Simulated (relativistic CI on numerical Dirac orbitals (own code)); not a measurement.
## Charge states of neptunium

Method of calculation: Dirac-Coulomb-Breit CI, orbitals from a KLI potential per configuration, QED by a radiative potential, valence Slater integrals scaled by 0.9 (own radial code, finite nucleus).

Each species is treated in one configuration, given outside its closed core. Radial values are for the open shell of highest l, unscaled and averaged over j; ζ includes the Breit term. Labels give the leading LS character, summed over repeated terms.

```csv
Ion,Configuration,Its lowest level,LS weight (%),Next level,E (cm⁻¹),⟨r⟩ (bohr),⟨r²⟩ (bohr²),ζ (cm⁻¹)
Np²⁺,5f5,6H°_5/2,81,6H°_7/2,2050.3,1.468,2.689,1728
Np³⁺,5f4,5I_4,87,5I_5,3409,1.362,2.246,1928
Np⁴⁺,5f3,4I°_9/2,86,4I°_11/2,5351.2,1.288,1.973,2131
Np⁵⁺,5f2,3H_4,89,3F_2,6330.3,1.23,1.778,2336
Np⁶⁺,5f,2F°_5/2,100,2F°_7/2,8939.8,1.182,1.63,2544
Np⁷⁺,4f14 5d10 5f 6s2 6p5,3D_1,100,3D_2,7039.2,1.158,1.555,2576
```

With one configuration, terms of near-neutral atoms and ions can be 10 to 25 % off, and close levels can change places.

At low charge ζ of a weakly bound d or f electron comes out too small.

Timing: 6 timed runs behind this took 0.14 to 0.21 s of wall time each (median 0.15 s), on one thread (processor not recorded).
